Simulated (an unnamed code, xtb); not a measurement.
Ligand exchange: IBr + C2H4Cl2 → CH3I + CHBrCl2

Species: IBr (iodine monobromide), singlet; C2H4Cl2 `CC(Cl)Cl`, singlet; CH3I (methyl iodide) `CI`, singlet; CHBrCl2 `ClC(Cl)Br`, singlet. The partners trade Br for CH3: I–Br and C–CH3 bonds give way to I–CH3 and C–Br.

Shapes, held fixed at every level: PBE0-D4/def2-TZVP. Programs: unnamed code, xtb 6.7.1. The zero-point and thermal change to 298 K, harmonic and unscaled (PBE0-D4/def2-TZVP), is -5.1 kJ/mol.

**The experiment to reproduce.** Tabulated heats of formation (Active Thermochemical Tables): IBr +40.8; C2H4Cl2 -127.4; CH3I +15.0; CHBrCl2 -51.5 kJ/mol, which give ΔH(298 K) = +50.1 kJ/mol.

```csv
level,kind,ΔH (kJ/mol),computed − measured,core time (all species)
GFN0-xTB,semi-empirical,+38.8,-11.3,–
SPW92/def2-TZVPP,LDA,+53.5,+3.4,12 s
PBE-D4/def2-TZVPP,GGA,+52.0,+1.9,17 s
r2SCAN-D4/def2-TZVPP,meta-GGA,+53.5,+3.5,35 s
PBE0-D4/def2-TZVPP,global hybrid,+56.5,+6.4,20 s
CCSD/def2-SVP,coupled cluster or CI,+68.5,+18.4,–
CCSD/def2-TZVPP,coupled cluster or CI,+49.0,-1.0,–
CCSD(T)/def2-TZVPP,coupled cluster or CI,+45.1,-5.0,3.9 min
```

Nearest: CCSD/def2-TZVPP (-1.0); farthest: CCSD/def2-SVP (+18.4). 6 of 8 levels lie within 10 kJ/mol. For atoms past krypton def2 sets carry core potentials with scalar relativity. Relativity is left out for Br. Outer-core shells of Br, I are correlated in most correlated rows, in sets that cover them unevenly. Core time is wall time times threads, on shared x86 and Arm servers, and rough.

Cost (wall time, on various AMD EPYC and Arm Neoverse processors), for example: PBE0-D4/def2-TZVP vibrational analysis in the unnamed code (4 runs, 2 to 8 atoms), 6.5 s to 2 min each on 2 to 4 threads. The times give a sense of scale, and aren't a controlled comparison. The hosts were shared, and the unnamed code was a development build.
